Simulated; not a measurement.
Reactions of CH$_{8}$O$_{2}$Si$_{2}$ (`C[SiH](O)[SiH2]O`).

Program: an electronic-structure code. Geometries: PBE0-D4/def2-TZVP. ΔE: electronic, gas phase. CBS: MP2 limit from def2 TZ/QZ plus the TZ coupled-cluster correction, frozen cores. This one scheme is used for every species. Elements past krypton have def2 core potentials. For Ge, In outer-core shells are correlated without core-valence functions, which leaves a few kJ/mol of doubt a bond. Scalar relativity is left out up to krypton. One conformer a species, not always the lowest.

Problem. Order these by ΔE at CCSD(T)/CBS, lowest first. (Estimate.)
A. `C[SiH](O)[SiH2]O` + `C=C[SiH](O)O` → `O[SiH2]/C=C\[SiH](O)O` + `C[SiH2]O`
B. `C[SiH](O)[SiH2]O` + `[NH2][GeH2][CH2]Cl` → `C[SiH](O)[SiH3]` + `[NH2][GeH]([OH])[CH2]Cl`
C. `C[SiH](O)[SiH2]O` → `OC([SiH3])O[SiH3]`
D. `C[SiH](O)[SiH2]O` + `C[N](C)[In]([OH])[O][SiH3]` → `C[O][In]([O][SiH3])[N](C)C` + `O[SiH2][SiH2]O`
E. `C[SiH](O)[SiH2]O` + `[NH2][Al]([F])[SH]` → `C[S][Al]([NH2])[F]` + `O[SiH2][SiH2]O`
F. `C[SiH](O)[SiH2]O` + `FB(S)Cl` → `C[SiH](O)S` + `O[SiH2]B(F)Cl`
G. `C[SiH](O)[SiH2]O` + `FC#[C][GeH3]` → `O[SiH2]C#[C][GeH3]` + `C[SiH](O)F`
H. `C[SiH](O)[SiH2]O` + `O[SiH](F)[NH][GeH3]` → `C[Si@H](O)N[Si@@H](O)F` + `O[SiH2][GeH3]`

Solution. G (-358.9 kJ/mol), H (-99.8 kJ/mol), A (-15.9 kJ/mol), F (-1.4 kJ/mol), B (+33.9 kJ/mol), E (+70.3 kJ/mol), D (+111.9 kJ/mol), C (+253.3 kJ/mol).

Largest T1 diagnostic: 0.015, for `C[O][In]([O][SiH3])[N](C)C`.

Wall-clock times of runs on species here (5 to 20 atoms): PBE0-D4/def2-TZVP relaxation (22 runs), 9 to 80 s each on 2 to 4 threads, plus one NVIDIA H100 GPU for 6 of the runs; PBE0-D4/def2-TZVP vibrational analysis (13 runs), 40 s to 3.3 min each on 2 to 4 threads, plus one NVIDIA H100 GPU for one of the runs. They ran on various AMD EPYC, Arm Neoverse and Intel Xeon processors (where recorded). Some hosts and some GPUs were shared, and the program was a development build.
